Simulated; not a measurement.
Task: Ra III, 86 electrons, occupied as [Xe] 4f14 5d10 6p6 5f2 (not the ground configuration). Calculated with a radial shooting solver on a logarithmic mesh with Libxc functionals: Dirac Kohn-Sham, PBE, spin-unpolarised, spherical densities, point nucleus; open shells are shared between the two j in proportion to 2j + 1. Some entries of the table are withheld. Estimate them.

| orbital | occ. | eigenvalue (Ry) | <r^2> (bohr^2) |
|---|---|---|---|
| 1s1/2 | 2 | -7646.800 | 0.0002958 |
| 2s1/2 | 2 | -1404.737 | (1) |
| 2p1/2 | 2 | -1352.284 | 0.003055 |
| 2p3/2 | 4 | -1126.144 | 0.004227 |
| 3s1/2 | 2 | -349.2125 | (2) |
| 3p1/2 | 2 | -325.4786 | 0.02565 |
| 3p3/2 | 4 | -273.9981 | 0.03185 |
| 3d3/2 | 4 | -235.9383 | 0.02404 |
| 3d5/2 | 6 | -225.2685 | 0.02571 |
| 4s1/2 | 2 | -86.51409 | 0.1334 |
| 4p1/2 | 2 | -75.98505 | 0.1340 |
| 4p3/2 | 4 | -62.87978 | 0.1628 |
| 4d3/2 | 4 | -45.97142 | 0.1647 |
| 4d5/2 | 6 | -43.53815 | 0.1741 |
| 4f5/2 | 6 | -21.40568 | 0.1748 |
| 4f7/2 | 8 | -20.80067 | 0.1798 |
| 5s1/2 | 2 | -18.85154 | (3) |
| 5p1/2 | 2 | -14.94178 | 0.6627 |
| 5p3/2 | 4 | -12.06707 | 0.8097 |
| 5d3/2 | 4 | -6.40613 | (4) |
| 5d5/2 | 6 | -5.99731 | (5) |
| 6p1/2 | 2 | (6) | 3.951 |
| 6p3/2 | 4 | (7) | 4.952 |
| 5f5/2 | 0.857143 | -0.74476 | 5.559 |
| 5f7/2 | 1.14286 | -0.72061 | 5.924 |

Result: 
(1) 2s1/2 <r^2> (bohr^2): 0.004392
(2) 3s1/2 <r^2> (bohr^2): 0.02841
(3) 5s1/2 <r^2> (bohr^2): 0.5995
(4) 5d3/2 <r^2> (bohr^2): 1.088
(5) 5d5/2 <r^2> (bohr^2): 1.158
(6) 6p1/2 eigenvalue (Ry): -2.56116
(7) 6p3/2 eigenvalue (Ry): -2.12212

The calculation behind this needed 0.2 s of wall time on one thread (processor not recorded).
